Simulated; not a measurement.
Reactions of C6H12, SMILES `C/C=C(/C)CC`.

Isolated molecules relaxed with PBE0-D4/def2-TZVP; ΔE leaves out vibrations. CBS: MP2 limit from def2 TZ/QZ plus the TZ coupled-cluster correction, frozen cores. This one scheme is used for every species. Double bonds are as drawn, so ΔE can hold a change between cis and trans. Functionals use def2-TZVPP. B3LYP here is the variant with VWN-RPA as its local correlation; programs differ in this. For Br, Ga outer-core shells are correlated without core-valence functions, which leaves a few kJ/mol of doubt a bond. Scalar relativity is left out up to krypton. One conformer a species, not always the lowest.

```
                                                                          reaction  ωB97X-V (kcal/mol)  LDA (SPW92) (kcal/mol)  RPA@PBE/def2-TZVPP (kcal/mol)  B3LYP-D4 (kcal/mol)  CCSD(T)/CBS(def2) (kcal/mol)
`C/C=C(/C)CC` + `[OH][Ga]([Br])[O][SiH3]` → `C[O][Ga]([Br])[O][SiH3]` + `C/C=C\CC`                16.0                    18.0                           15.4                 15.2                          17.2
                                     `C/C=C(/C)CC` + `CCF` → `CCC(C)F` + `C/C=C/C`                -3.5                    -3.1                           -2.9                 -2.7                          -3.1
                         `C/C=C(/C)CC` + `OC#C[SiH3]` → `COC#C[SiH3]` + `C/C=C\CC`                11.0                    13.6                           10.4                 10.3                          12.1
                               `C/C=C(/C)CC` + `N[SiH3]` → `CCN[SiH3]` + `C/C=C/C`                 8.1                     8.9                            8.2                  7.7                           9.2
```

Largest T1 diagnostic: 0.013, for `OC#C[SiH3]`.

Wall times of runs on species here (7 to 18 atoms): PBE0-D4/def2-TZVPP single point (11 runs), 0.6 to 10 s each on 2 to 4 threads, plus one NVIDIA H100 GPU for 2 of the runs; PBE0-D4/def2-TZVP vibrational analysis (9 runs), 15 s to 5 min each on 2 to 4 threads, plus one NVIDIA H100 GPU for one of the runs. They ran on various AMD EPYC, Arm Neoverse and Intel Xeon processors (where recorded). Some hosts and some GPUs were shared with other jobs. The program was a development build.
